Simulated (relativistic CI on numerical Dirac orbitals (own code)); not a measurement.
## Line list: Forbidden lines, Md⁸³⁺

These numbers are calculated, not measured: Dirac-Coulomb-Breit CI, KLI orbitals optimised for each configuration, QED by a radiative potential, unscaled Slater integrals (own radial code, finite nucleus).

CI space (outside the closed core [Ne]): 3s²3p⁶, 3s²3p⁵3d, 3s3p⁶3d, 3s²3p⁵4s, 3s²3p⁵4p, 3s²3p⁵4d, 3s²3p⁵4f, 3s3p⁶4s, 3s3p⁶4p, 3p⁶3d4p, 3s3p⁶4d, 3s3p⁶4f, 3s²3p⁵5s, 3s²3p⁵5p, 3s²3p⁵5d, 3s²3p⁵5f, 3s²3p⁵5g, 3s3p⁶5s, 3s²3p⁵6s, 3s²3p⁵6p, 3s3p⁶5p, 3s²3p⁵6d, 3p⁶3d², 3p⁵3d³, 3p⁵3d²4s, 3p⁵3d²4p, 3p⁵3d²4d, 3p⁵3d²4f, 3p⁶3d4s, 3p⁵3d4s², 3p⁵3d4s4p, 3p⁵3d4s4d, 3p⁵3d4s4f. Double excitations out of closed p, d and f shells are left out; levels of such configurations are missing from the list, as are those of other unlisted configurations, and high levels can miss mixing partners. These lack a partner that the ground configuration has and come out too high: 3s²3p⁵5s, 3s²3p⁵5p, 3s²3p⁵5d, 3s²3p⁵5f, 3s²3p⁵5g.

| λ vac (Å) | Lower | Upper | Type | A (s⁻¹) | gf | Branching (%) |
| --- | --- | --- | --- | --- | --- | --- |
| 2.2672 | 3s²3p⁵3d ³P°0 [2] | 3s²3p⁵4d ¹D°2 [76] | E2 | 3.02e+10 | 1.16e-04 | 2.5 |
| 2.2727 | 3s²3p⁵3d ³P°1 [3] | 3s²3p⁵4d ³D°3 [78] | E2 | 4.58e+10 | 2.48e-04 | 3.8 |
| 2.2734 | 3s²3p⁵3d ³F°3 [4] | 3s²3p⁵4d ³D°3 [78] | E2 | 4.66e+10 | 2.53e-04 | 3.9 |
| 2.2775 | 3s²3p⁵3d ³F°3 [4] | 3s²3p⁵4d ³F°4 [70] | E2 | 7.83e+10 | 5.48e-04 | 6.7 |
| 2.2788 | 3s²3p⁵3d ³D°2 [5] | 3s²3p⁵4d ¹D°2 [76] | E2 | 5.70e+10 | 2.22e-04 | 4.7 |
| 2.2806 | 3s²3p⁵3d ³D°2 [5] | 3s²3p⁵4d ³F°4 [70] | E2 | 3.11e+10 | 2.18e-04 | 2.7 |
| 2.3305 | 3s²3p⁵3d ³F°3 [4] | 3s²3p⁵4d ³D°2 [64] | E2 | 2.14e+11 | 8.72e-04 | 2.1 |
| 2.3400 | 3s²3p⁵3d ³D°2 [5] | 3s²3p⁵4d ³P°0 [61] | E2 | 3.88e+11 | 3.19e-04 | 4.0 |
| 2.4147 | 3s²3p⁵3d ³F°4 [6] | 3s²3p⁵4d ³D°3 [78] | E2 | 1.41e+11 | 8.66e-04 | 11.8 |
| 2.4191 | 3s²3p⁵3d ¹D°2 [7] | 3s²3p⁵4d ³D°3 [78] | E2 | 1.39e+11 | 8.54e-04 | 11.6 |
| 2.4193 | 3s²3p⁵3d ³F°4 [6] | 3s²3p⁵4d ³F°4 [70] | E2 | 2.86e+11 | 2.26e-03 | 24.6 |
| 2.4267 | 3s²3p⁵3d ³D°3 [8] | 3s²3p⁵4d ³D°3 [78] | E2 | 1.04e+11 | 6.43e-04 | 8.7 |
| 2.4293 | 3s²3p⁵3d ³D°3 [8] | 3s²3p⁵4d ¹D°2 [76] | E2 | 1.94e+11 | 8.56e-04 | 16.0 |
| 2.4313 | 3s²3p⁵3d ³D°3 [8] | 3s²3p⁵4d ³F°4 [70] | E2 | 1.05e+11 | 8.41e-04 | 9.0 |
| 2.4504 | 3s²3p⁵3d ¹P°1 [9] | 3s²3p⁵4d ¹D°2 [76] | E2 | 1.35e+11 | 6.10e-04 | 11.2 |
| 2.8436 | 3s²3p⁵3d ³P°1 [3] | 3s²3p⁵4s ³P°2 [18] | E2 | 6.43e+10 | 3.90e-04 | 12.4 |
| 2.8447 | 3s²3p⁵3d ³F°3 [4] | 3s²3p⁵4s ³P°2 [18] | E2 | 6.35e+10 | 3.85e-04 | 12.2 |
| 2.8495 | 3s²3p⁵3d ³D°2 [5] | 3s²3p⁵4s ³P°2 [18] | E2 | 7.88e+10 | 4.80e-04 | 15.1 |
| 3.0694 | 3s²3p⁵3d ³F°4 [6] | 3s²3p⁵4s ³P°2 [18] | E2 | 1.78e+11 | 1.25e-03 | 34.1 |
| 3.0888 | 3s²3p⁵3d ³D°3 [8] | 3s²3p⁵4s ³P°2 [18] | E2 | 7.86e+10 | 5.62e-04 | 15.1 |

Terms are leading LS components. Brackets give the number of a level in order of energy, since labels repeat. The list gives strong lines, with weight on those to low levels, among the lowest 400 of 2050 levels, so that lines to higher ones, which can be the strongest, are missing. Levels whose partners in the same complex of configurations lie outside the list can be far off, and so can their lines. Rates are taken at the computed energies, electric ones in the length gauge.

At this charge energies of transitions that change n are usually good to better than 1 %, and those within a shell (Δn = 0) to a few per cent.

LS names give the leading component of a level, which can be under half, so a name can repeat, a term be missing and a line seem to break the LS rules.

The calculation behind this took 4.5 s on one thread of Arm Neoverse V1. The host was shared with other jobs.
